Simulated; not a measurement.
Am3+, 92 electrons, occupied as [Rn] 5f6. Calculated with a radial shooting solver on a logarithmic mesh with Libxc functionals: scalar-relativistic Kohn-Sham, r2SCAN, spin-unpolarised, spherical densities, finite nucleus; meta-GGA in the generalised Kohn-Sham scheme; Fermi nuclear charge, rms radius 5.9048 fm.

Unscreened Slater integrals over Kohn-Sham orbitals (hartree). Empty in this configuration: 6d.

integral      value
F0(5f,5f)   0.73485
F2(5f,5f)   0.36319
F4(5f,5f)   0.23608
F6(5f,5f)   0.17289
F0(5f,6p)   0.59917
F2(5f,6p)   0.27041
G2(5f,6p)   0.18327
G4(5f,6p)   0.13483
F0(5f,6s)   0.68245
G3(5f,6s)   0.21867
F0(5f,5d)   0.86479
F2(5f,5d)   0.40666
F4(5f,5d)   0.26091
G1(5f,5d)   0.48099
G3(5f,5d)   0.29668
G5(5f,5d)   0.21155
F0(5f,6d)   0.45593
F2(5f,6d)   0.15925
F4(5f,6d)  0.086882
G1(5f,6d)  0.093139
G3(5f,6d)  0.071080
G5(5f,6d)  0.053928
F0(6p,6p)   0.53654
F2(6p,6p)   0.29475
F0(6p,6s)   0.58357
G1(6p,6s)   0.36529
F0(6p,5d)   0.65380
F2(6p,5d)   0.21736
G1(6p,5d)  0.063161
G3(6p,5d)  0.060535
F0(6p,6d)   0.43123
F2(6p,6d)   0.21005
G1(6p,6d)   0.23084
G3(6p,6d)   0.14581
F0(6s,6s)   0.65284
F0(6s,5d)   0.76935
G2(6s,5d)   0.13077
F0(6s,6d)   0.45050
G2(6s,6d)   0.11632
F0(5d,5d)    1.0920
F2(5d,5d)   0.57839
F4(5d,5d)   0.39431
F0(5d,6d)   0.47883
F2(5d,6d)   0.10834
F4(5d,6d)  0.046593
G0(5d,6d)  0.019583
G2(5d,6d)  0.025504
G4(5d,6d)  0.021882
F0(6d,6d)   0.37567
F2(6d,6d)   0.20219
F4(6d,6d)   0.13588

Derived for the open shells (J is the average intra-shell exchange parameter used in DFT+U). 5f: F4/F2 = 0.650, F6/F2 = 0.476, J = (286 F2 + 195 F4 + 250 F6)/6435 = 0.03001 hartree.

Time and hardware: the calculation behind this took 0.28 s on one thread (processor not recorded).
